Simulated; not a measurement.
Trend from F4+ to At4+: ionisation energy by Delta-SCF between NIST ground configurations, and size. Method: Dirac Kohn-Sham, PBE, spin-unpolarised, spherical densities, finite nucleus; open shells fill j = l - 1/2 first; Fermi nuclear charge, rms radius of each element as measured or else 0.836 A^(1/3) + 0.57 fm; computed with a radial shooting solver on a logarithmic mesh with Libxc functionals.

[
 {"species": "F4+", "configuration": "[He] 2s2 2p1", "configuration of the ion": "[He] 2s2", "IE (eV)": "113.67", "NIST (eV)": "114.25", "kind": "semi-emp.", "-e(HOMO) (eV)": "99.350 (2p1/2)", "outermost": "2s1/2", "<r> outermost (bohr)": "0.839"},
 {"species": "Cl4+", "configuration": "[Ne] 3s2 3p1", "configuration of the ion": "[Ne] 3s2", "IE (eV)": "67.209", "NIST (eV)": "67.7", "kind": "semi-emp.", "-e(HOMO) (eV)": "59.647 (3p1/2)", "outermost": "3p1/2", "<r> outermost (bohr)": "1.44"},
 {"species": "Br4+", "configuration": "[Ar] 3d10 4s2 4p1", "configuration of the ion": "[Ar] 3d10 4s2", "IE (eV)": "59.294", "NIST (eV)": "59.60", "kind": "exp.", "-e(HOMO) (eV)": "52.776 (4p1/2)", "outermost": "4p1/2", "<r> outermost (bohr)": "1.68"},
 {"species": "I4+", "configuration": "[Kr] 4d10 5s2 5p1", "configuration of the ion": "[Kr] 4d10 5s2", "IE (eV)": "51.156", "NIST (eV)": "51.52", "kind": "exp.", "-e(HOMO) (eV)": "45.657 (5p1/2)", "outermost": "5p1/2", "<r> outermost (bohr)": "1.99"},
 {"species": "At4+", "configuration": "[Hg] 6p1", "configuration of the ion": "[Hg]", "IE (eV)": "50.541", "NIST (eV)": "50.390", "kind": "semi-emp.", "-e(HOMO) (eV)": "45.143 (6p1/2)", "outermost": "6p1/2", "<r> outermost (bohr)": "2.04"}
]

Reference values: NIST Atomic Spectra Database (exp. = measured, semi-emp. = semi-empirical, theory = theoretical value adopted there). Spin polarisation and multiplet splitting are left out, so open shells lie too high by an amount that depends on their filling.

Beside tabulated values, note that spin-unpolarised runs miss the spin-polarisation part of the exchange energy of open shells.

Time and hardware: 10 timed runs behind this needed 0.04 to 0.27 s of wall time each (median 0.15 s), on one thread (processor not recorded).
